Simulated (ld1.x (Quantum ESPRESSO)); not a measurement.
# LDA (PZ) RRKJ dataset for gadolinium, scalar-relativistic all-electron reference.

Input for ld1.x (Quantum ESPRESSO) 7.5:

```
&input
   title='Gd', zed=64., rel=1, dft='PZ', iswitch=3,
   config='[Xe] 4f8 5d0 6s2 6p0',
   nld=4, rlderiv=2.50, eminld=-12.0, emaxld=5.0, deld=0.04
 /
 &inputp
   pseudotype=2, tm=.false., rho0=0.01, lloc=2,
   nlcc=.false.,
   file_pseudopw='Gd.UPF', file_wfcaegen='ae.wfc', file_wfcncgen='nc.wfc', file_beta='beta', file_chi='chi'
 /
4
5S  1  0   2.00   0.00  2.30  2.30  0.0
5P  2  1   6.00   0.00  1.80  1.80  0.0
4F  4  3   8.00   0.00  1.00  1.00  0.0
4D  3  2  10.00   0.00  0.70  0.70  0.0
 &test
   configts(1)='4d10 4f8 5s2 5p6 5d0 6s2 6p0'
 /
```

Command:

```bash
ld1.x < Gd.in > Gd.out
```

The program printed (shortened: banner, matrices, multipoles, cross overlaps and the repeated all-electron block are left out):

```
[... start of the log left out ...]
     --------------------- Generating NC pseudopotential ---------------------

      Generating local pot.: lloc=2, matching radius rcloc =   0.7000

      Wfc   5S  rcut= 2.319  Estimated cut-off energy=       10.41 Ry
      Using 4 Bessel functions for this wfc, rho(0) = 0.010
      This function has    0 nodes for 0 < r <    2.319

      Wfc   5P  rcut= 1.806  Estimated cut-off energy=       54.77 Ry
      This function has    0 nodes for 0 < r <    1.806

      Wfc   4F  rcut= 0.991  Estimated cut-off energy=      300.31 Ry
      This function has    0 nodes for 0 < r <    0.991

       Warning: n=2, l=0 expected 1 nodes, found 2
       Setting wfc to zero for this iteration
       (This warning will only be printed once per wavefunction)

     ------------------- End of pseudopotential generation -------------------

     Computing logarithmic derivative in   2.51529

       Warning: n=1, l=0 expected 0 nodes, found 1
       Setting wfc to zero for this iteration
       (This warning will only be printed once per wavefunction)

       Warning: n=2, l=1 expected 0 nodes, found 1
       Setting wfc to zero for this iteration
       (This warning will only be printed once per wavefunction)

 %%%%%%%%%%%%%%%%%%%%%%%%%%%%%%%%%%%%%%%%%%%%%%%%%%%%%%%%%%%%%%%%%%%%%%%%%%%%%%
     Error in routine run_pseudo (1):
     Errors in PS-KS equation
 %%%%%%%%%%%%%%%%%%%%%%%%%%%%%%%%%%%%%%%%%%%%%%%%%%%%%%%%%%%%%%%%%%%%%%%%%%%%%%

     stopping ...
```

The run stopped because the pseudo-atom solver did not find the valence states with the expected number of nodes, which is the usual sign of a ghost state.

The run took about 0.79 s on one core of a shared server CPU.
